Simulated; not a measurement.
# Ac(SH)3 in a box, plane waves

DFT PBE, scalar-relativistic, plane waves, PAW, molecule in a box. The geometry was relaxed with Gaussian bases (BP86; Ac Stuttgart RSC 1997 with ECP60, S def2-SVP, H def2-SVP).

```yaml
crystal:
  lattice:
    - [13.74, 0.0, 0.0]
    - [0.0, 14.19, 0.0]
    - [0.0, 0.0, 10.47]
  atoms:
    - { symbol: Ac, position: [0.47837482, 0.4898654, 0.42979943] }
    - { symbol: S, position: [0.66739229, 0.51834179, 0.51906686] }
    - { symbol: H, position: [0.67265357, 0.42979704, 0.57014613] }
    - { symbol: S, position: [0.35839738, 0.63413037, 0.51906686] }
    - { symbol: H, position: [0.43495924, 0.68281466, 0.57014613] }
    - { symbol: S, position: [0.40933479, 0.31712474, 0.51906686] }
    - { symbol: H, position: [0.32751092, 0.3569845, 0.57014613] }
basis:
  ecutwfc: 600
  ecutrho_ratio: 5
kpoints:
  mp_grid: { grid: [1, 1, 1] }
hamiltonian:
  xc: pbe
scf:
  occupations: { method: gaussian, width: 0.01 }
output:
  forces: true
  eigenvalues: true
  populations: true
  hubbard: { sites: [{ species: Ac, l: f }] }
```

Command:
```sh
dft run input.yaml --threads 4 --pin off --max-ram 8192MiB --backend cpu --events-out ev --progress --plain --runs-dir out
```
It took 7.5 s on 4 threads of Arm Neoverse V1, with other jobs on the host, peak memory 4.3 GiB.

**Question.** How does the SCF go?

**Answer.** 
```
SCF iter   1: F=—  HF=-18794.499178 eV  |F-HF|=—  |Δ(HF+E_count)|=         —  Δρ=1.44e-2
preconditioner: auto → Resta (q_TF=auto, 1.428 Å⁻¹)  ε∞=1.2  [insulator: Δε(μ)=5.107 eV  Ē_g=7.231 eV  σ=0.010 eV  W_gap=1.00  n_s
SCF iter   2: F=—  HF=-18791.779614 eV  |F-HF|=—  |Δ(HF+E_count)|=    2.72e0  Δρ=6.82e-3
SCF iter   3: F=—  HF=-18791.591663 eV  |F-HF|=—  |Δ(HF+E_count)|=   1.88e-1  Δρ=2.79e-3
SCF iter   4: F=—  HF=-18791.554010 eV  |F-HF|=—  |Δ(HF+E_count)|=   3.77e-2  Δρ=8.42e-4
SCF iter   5: F=—  HF=-18791.552052 eV  |F-HF|=—  |Δ(HF+E_count)|=   1.96e-3  Δρ=1.94e-4
SCF iter   6: F=—  HF=-18791.552185 eV  |F-HF|=—  |Δ(HF+E_count)|=   1.33e-4  Δρ=6.55e-5
SCF iter   7: F=—  HF=-18791.552319 eV  |F-HF|=—  |Δ(HF+E_count)|=   1.35e-4  Δρ=1.56e-5
SCF iter   8: F=—  HF=-18791.552320 eV  |F-HF|=—  |Δ(HF+E_count)|=   9.62e-7  Δρ=4.93e-6
SCF iter   9: F=-18791.552320 eV  HF=-18791.552320 eV  |F-HF|=1.46e-8  |Δ(HF+E_count)|=   7.23e-8  Δρ=1.03e-6
```

**Question.** Which levels lie next to the highest filled one (eV, counted from it)?

**Answer.** Filled: -10.66, -3.42, -3.41, -3.36, -0.72, -0.34, -0.33, -0.01, -0.01, 0.00. Empty: 3.21, 4.23, 4.23, 4.43, 4.69, 4.70, 5.65.

**Question.** How is the f shell of Ac1 filled?

**Answer.** Natural occupations, full = 1; each spin alike: 0.01, 0.02, 0.02, 0.03, 0.03, 0.03, 0.04; in all 0.33 e.

**Question.** What forces are left at this geometry, relaxed with Gaussian bases (eV/Å)?

**Answer.** 
```
Ac  -0.01  0.01  0.05
S   -0.03 -0.24  0.11
H   -0.03  0.23 -0.13
S    0.23  0.08  0.11
H   -0.19 -0.15 -0.13
S   -0.18  0.15  0.11
H    0.22 -0.09 -0.13
```

The highest of the empty levels listed lie near the vacuum level and may be states of the box.

The forces come from the other functional as well as from the basis.
